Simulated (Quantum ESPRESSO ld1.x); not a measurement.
Results of a calculation; reference values are marked as such.
The californium ion Cf46+, configuration [Kr] 4d10 4f4 5f2 (not the ground configuration). Level of theory: Dirac Kohn-Sham, HCTH/120, spin-unpolarised, spherical densities, point nucleus; open shells fill j = l - 1/2 first (ld1.x of Quantum ESPRESSO 7.5).

Unscreened Slater integrals over Kohn-Sham orbitals (cm^-1). Large and small components are both included. Empty in this configuration: 4f7/2.

integral          value
F0(5f5/2,5f5/2)  358210
F2(5f5/2,5f5/2)  183070
F4(5f5/2,5f5/2)  125650
F0(5f5/2,4f5/2)  446210
F2(5f5/2,4f5/2)  151620
F4(5f5/2,4f5/2)   79590
G0(5f5/2,4f5/2)   42045
G2(5f5/2,4f5/2)   59285
G4(5f5/2,4f5/2)   48738
F0(5f5/2,4d5/2)  434720
F2(5f5/2,4d5/2)  150480
F4(5f5/2,4d5/2)   77422
G1(5f5/2,4d5/2)   34114
G3(5f5/2,4d5/2)   36299
G5(5f5/2,4d5/2)   31747
F0(5f5/2,4d3/2)  437570
F2(5f5/2,4d3/2)  148020
G1(5f5/2,4d3/2)   31196
G3(5f5/2,4d3/2)   34964
F0(5f5/2,4f7/2)  444770
F2(5f5/2,4f7/2)  152430
F4(5f5/2,4f7/2)   80110
G2(5f5/2,4f7/2)   58030
G4(5f5/2,4f7/2)   48039
G6(5f5/2,4f7/2)   38633
F0(4f5/2,4f5/2)  722450
F2(4f5/2,4f5/2)  386480
F4(4f5/2,4f5/2)  253260
F0(4f5/2,4d5/2)  678260
F2(4f5/2,4d5/2)  334430
F4(4f5/2,4d5/2)  215980
G1(4f5/2,4d5/2)  329340
G3(4f5/2,4d5/2)  230050
G5(4f5/2,4d5/2)  169860
F0(4f5/2,4d3/2)  689320
F2(4f5/2,4d3/2)  342320
G1(4f5/2,4d3/2)  349560
G3(4f5/2,4d3/2)  241870
F0(4f5/2,4f7/2)  717510
F2(4f5/2,4f7/2)  384590
F4(4f5/2,4f7/2)  252200
G2(4f5/2,4f7/2)  379500
G4(4f5/2,4f7/2)  249010
G6(4f5/2,4f7/2)  182650
F0(4d5/2,4d5/2)  653360
F2(4d5/2,4d5/2)  331870
F4(4d5/2,4d5/2)  225720
F0(4d5/2,4d3/2)  662690
F2(4d5/2,4d3/2)  335370
G2(4d5/2,4d3/2)  332050
G4(4d5/2,4d3/2)  225980
F0(4d5/2,4f7/2)  674280
F2(4d5/2,4f7/2)  334750
F4(4d5/2,4f7/2)  216950
G1(4d5/2,4f7/2)  334090
G3(4d5/2,4f7/2)  233260
G5(4d5/2,4f7/2)  172220
F0(4d3/2,4d3/2)  672630
F2(4d3/2,4d3/2)  339950
F0(4d3/2,4f7/2)  685110
F2(4d3/2,4f7/2)  342390
G3(4d3/2,4f7/2)  241650
G5(4d3/2,4f7/2)  177680
F0(4f7/2,4f7/2)  712710
F2(4f7/2,4f7/2)  382890
F4(4f7/2,4f7/2)  251300
F6(4f7/2,4f7/2)  184350

Run time: the calculation behind this took 0.8 s of wall time on one thread of Intel Xeon at 2.6 GHz. The host was shared with other jobs, which can slow a run.
